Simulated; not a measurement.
trans-[Ni(NH3)2(en)2]2+ (C4H22N6Ni²⁺). The state is a triplet with charge 2. Geometry PBE-D4/def2-SVP; atoms count from 1.

```
atom   x (Å)   y (Å)   z (Å)
  C1  -0.466   0.565   2.877
  C2   0.563   1.597   2.436
  C3   0.700  -1.196  -2.624
  C4  -0.804  -0.971  -2.690
  N5  -0.709   1.922  -0.763
  N6   0.718  -1.916   0.766
  N7  -1.297   0.160   1.712
  N8   1.355   1.057   1.300
  N9   1.307  -0.198  -1.705
 N10  -1.370  -1.023  -1.316
Ni11   0.000   0.000  -0.001
 H12   0.031   2.525  -1.159
 H13  -1.162   2.527  -0.059
 H14  -1.408   1.858  -1.520
 H15   1.489  -2.340   0.225
 H16   0.004  -2.662   0.806
 H17   1.084  -1.881   1.731
 H18  -2.034   0.866   1.565
 H19  -1.820  -0.697   1.948
 H20  -1.076   0.965   3.715
 H21   0.044  -0.338   3.272
 H22   0.053   2.523   2.095
 H23   1.201   1.894   3.295
 H24   2.089   0.433   1.671
 H25   1.883   1.823   0.857
 H26   1.407   0.697  -2.210
 H27   2.279  -0.471  -1.493
 H28   1.140  -1.159  -3.643
 H29   0.915  -2.211  -2.228
 H30  -1.019   0.030  -3.120
 H31  -1.275  -1.710  -3.372
 H32  -1.487  -2.012  -1.045
 H33  -2.334  -0.655  -1.326
```

Single mean-field runs in def2-TZVP are fitted with def2-universal-jkfit. Another isomer (triplet) lies 0.04 eV lower at PBE0-D4/def2-TZVP; other spin states weren't run for this one.

Estimate the Mulliken populations of the heavy atoms from the PBE0/def2-TZVP orbitals of the program.


```json
{"atom": "C1", "charge (e)": "-0.22", "spin (α − β)": "0.00", "d electrons": "–"}
{"atom": "C2", "charge (e)": "-0.21", "spin (α − β)": "0.00", "d electrons": "–"}
{"atom": "C3", "charge (e)": "-0.21", "spin (α − β)": "0.00", "d electrons": "–"}
{"atom": "C4", "charge (e)": "-0.22", "spin (α − β)": "0.00", "d electrons": "–"}
{"atom": "N5", "charge (e)": "-0.65", "spin (α − β)": "0.06", "d electrons": "–"}
{"atom": "N6", "charge (e)": "-0.65", "spin (α − β)": "0.06", "d electrons": "–"}
{"atom": "N7", "charge (e)": "-0.43", "spin (α − β)": "0.07", "d electrons": "–"}
{"atom": "N8", "charge (e)": "-0.43", "spin (α − β)": "0.07", "d electrons": "–"}
{"atom": "N9", "charge (e)": "-0.44", "spin (α − β)": "0.06", "d electrons": "–"}
{"atom": "N10", "charge (e)": "-0.44", "spin (α − β)": "0.06", "d electrons": "–"}
{"atom": "Ni11", "charge (e)": "0.46", "spin (α − β)": "1.64", "d electrons": "8.47"}
```
Mulliken values depend strongly on the basis.

Where does the spin sit?

Summed by element: C 0.00, N 0.37, Ni 1.64, H -0.01, of 2 unpaired in all. Largest on single atoms: Ni11 1.64, N8 0.07, N7 0.07.

And the Mayer bond orders between heavy atoms (over 0.3)?

N5–Ni11 0.36 (2.19 Å); N6–Ni11 0.36 (2.19 Å); N7–Ni11 0.43 (2.16 Å); N8–Ni11 0.43 (2.16 Å); N9–Ni11 0.42 (2.16 Å); N10–Ni11 0.42 (2.16 Å); C1–C2 0.99 (1.52 Å); C1–N7 0.93 (1.49 Å); C2–N8 0.93 (1.49 Å); C3–C4 0.99 (1.52 Å); C3–N9 0.94 (1.49 Å); C4–N10 0.94 (1.49 Å).
